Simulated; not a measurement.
Bh I, 107 electrons, occupied as [Rn] 5f14 6d5 7s1.5 7p0.5 (fractional occupations, a model configuration).

Calculated with a radial shooting solver on a logarithmic mesh with Libxc functionals: Dirac Kohn-Sham, PBE, spin-unpolarised, spherical densities, finite nucleus; open shells fill j = l - 1/2 first; Fermi nuclear charge, rms radius 5.97 fm (estimated from 0.836 A^(1/3) + 0.57 fm).

Energy parts (hartree):
total: -41792.6865
kinetic: 56862.5755
electron-nucleus: -113159.9338
Hartree: 15145.3773
exchange-correlation: -640.7055

Orbitals (lengths in bohr, moments of r in powers of bohr; r(90%) holds 90 % of the orbital's charge):
orbital,occ.,eigenvalue (hartree),r(90%),<1/r>,<r^4>,<r^2>,small-component weight
1s1/2,2,-6219.692,0.0202,166.1,8.338e-08,0.0001652,1.83e-01
2s1/2,2,-1235.974,0.0706,43.79,0.00001033,0.002367,4.47e-02
2p1/2,2,-1201.424,0.0600,44.12,5.528e-06,0.001554,4.52e-02
2p3/2,4,-893.0813,0.0767,27.22,0.00001446,0.002704,3.52e-02
3s1/2,2,-326.5640,0.172,15.53,0.0003693,0.01551,1.56e-02
3p1/2,2,-309.9485,0.164,15.52,0.0003015,0.01364,1.57e-02
3p3/2,4,-236.1881,0.195,11.02,0.0006033,0.01962,1.27e-02
3d3/2,4,-210.1324,0.173,10.92,0.0003669,0.01443,1.26e-02
3d5/2,6,-196.8181,0.181,10.19,0.0004401,0.01597,1.20e-02
4s1/2,2,-90.56322,0.357,6.637,0.007020,0.07005,6.00e-03
4p1/2,2,-82.57739,0.355,6.548,0.006841,0.06836,5.92e-03
4p3/2,4,-61.95969,0.412,5.015,0.01249,0.09293,4.79e-03
4d3/2,4,-49.46926,0.411,4.846,0.01207,0.08905,4.56e-03
4d5/2,6,-45.98284,0.426,4.585,0.01403,0.09623,4.32e-03
4f5/2,6,-29.54600,0.412,4.362,0.01203,0.08406,3.97e-03
4f7/2,8,-28.54105,0.419,4.265,0.01291,0.08727,3.87e-03
5s1/2,2,-22.16797,0.700,3.047,0.1067,0.2769,2.20e-03
5p1/2,2,-18.70585,0.721,2.941,0.1190,0.2902,2.09e-03
5p3/2,4,-13.04101,0.839,2.346,0.2191,0.3935,1.64e-03
5d3/2,4,-7.98882,0.917,2.134,0.3089,0.4568,1.40e-03
5d5/2,6,-7.16817,0.956,2.026,0.3652,0.4961,1.31e-03
5f5/2,6,-1.38365,1.26,1.595,1.159,0.7985,8.55e-04
5f7/2,8,-1.23372,1.30,1.550,1.312,0.8444,8.17e-04
6s1/2,2,-3.54387,1.49,1.305,2.209,1.246,5.87e-04
6p1/2,2,-2.40231,1.64,1.186,3.213,1.480,4.95e-04
6p3/2,4,-1.39061,2.03,0.9255,7.460,2.228,3.29e-04
6d3/2,4,-0.20371,3.30,0.6188,55.20,5.302,1.45e-04
6d5/2,1,-0.14447,3.69,0.5621,88.42,6.535,1.20e-04
7s1/2,1.5,-0.27406,4.26,0.4391,144.0,9.517,7.28e-05
7p1/2,0.5,-0.09339,6.01,0.3252,571.2,17.83,3.75e-05
7p3/2,0,-0.03983,8.46,0.2324,2244,34.72,1.82e-05

The highest occupied level is 7p1/2 at -2.541 eV. Summed over all electrons, <r^2> = 87.45 bohr^2, which gives a Langevin (diamagnetic) susceptibility term of -69.3 x 10^-6 cm^3/mol.

Run time: the run behind this took 0.26 s on one thread (processor not recorded).
